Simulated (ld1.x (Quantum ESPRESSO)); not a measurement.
## Building the PAW potential for gallium (PBEsol, scalar-relativistic).

| Property | Result |
| --- | --- |
| Element | gallium (Ga) |
| Generator | ld1.x (Quantum ESPRESSO) 7.5 |
| Type | PAW |
| Functional | PBEsol |
| Relativity | scalar-relativistic |
| Frozen core | [Ar] |
| Valence charge | 13 |
| Reference configuration | 3d10 4s2 4p1 |
| Partial waves | 4s (bound): rcut 1.35, rcutus 1.70 bohr; 4s channel at 2.5 Ry: rcut 1.35, rcutus 1.70 bohr; 4p (bound): rcut 1.60, rcutus 2.25 bohr; 4p channel at 1.05 Ry: rcut 1.60, rcutus 2.25 bohr; 3d (bound): rcut 0.50, rcutus 0.65 bohr; 3d channel at 3.3 Ry: rcut 0.50, rcutus 0.65 bohr; 4f channel at 0.5 Ry: rcut 2.25, rcutus 2.45 bohr; 4f channel at 1.3 Ry: rcut 2.25, rcutus 2.45 bohr |
| Local potential | all-electron potential smoothed inside 2.35 bohr (lloc = -2) |
| Core correction | Bessel-smoothed model core inside 0.60 bohr |
| Augmentation charge | PSQ, inside the norm-conserving radii |

Question: Does this generation succeed?

Answer: No. ld1.x (Quantum ESPRESSO) 7.5 stopped with "new_paw_hamiltonian: negative rho": the spherical valence density built from the smooth waves and the augmentation charge turned negative at some radius.

Cost: the calculation behind this lasted 0.17 s of wall time on one thread (processor not recorded).
